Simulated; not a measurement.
Numerical settings for neutral bohrium, [Rn] 5f14 6d5 7s2. All-electron calculation, Dirac Kohn-Sham, PBE, spin-unpolarised, spherical densities, finite nucleus; open shells fill j = l - 1/2 first; Fermi nuclear charge, rms radius 5.97 fm (estimated from 0.836 A^(1/3) + 0.57 fm). Program: a radial shooting solver on a logarithmic mesh with Libxc functionals. The defaults (mesh step 0.008 in ln r, mesh end at 40 bohr or more with all orbitals vanishing there, Anderson mixing 0.5 over 9 steps, residual threshold near 1e-9 with the energy settled to 1e-9 hartree or 1e-11 of itself, here a cap of 73 iterations) give E = -41792.776 hartree and 6d5/2 at -3.435 eV in 15 iterations. Times are rough (one thread of a shared host). Changes against that run (0 stands for a change within the tolerance of the run):

| setting | iterations | converged | E (mhartree) | e(6d5/2) (meV) | CPU (s) |
|---|---|---|---|---|---|
| mesh step in ln r 0.003 | 15 | yes | 0 | 0 | 0.6 |
| mesh step in ln r 0.08 | 2 | no | diverged | - | 0.02 |
| mesh step in ln r 0.02 | 15 | yes | +0.00436 | 0 | 0.11 |
| mesh end (bohr) 20 | 15 | yes | 0 | 0 | 0.23 |
| mesh end (bohr) 1 | 14 | level above zero | +5.09e+05 | +1e+06 | 0.15 |
| residual threshold 1e-16 | 73 | no | 0 | 0 | 0.54 |
| residual threshold 1e-13 | 24 | yes | 0 | 0 | 0.3 |
| mixing 1 | 14 | yes | 0 | 0 | 0.22 |
| linear mixing, mixing 0.2 | 73 | no | 0 | 0 | 0.77 |
| linear mixing, mixing 1 | 73 | no | +3.42e+05 | -9.03e+05 | 4.2 |
| mixing history 3 | 19 | yes | 0 | 0 | 0.26 |
| iteration cap 8 | 8 | no | 0 | -7.04 | 0.14 |

Settled on a wrong energy, with an occupied level pushed above zero by the early mesh end: mesh end (bohr) 1 (+509 hartree). Apart from these: no run marked as converged misses the energy by more than 1 mhartree. A mesh that ends early acts as a hard wall.

Hardware for the timed runs behind this: one thread of Arm Neoverse V1. The machines were shared with other jobs.
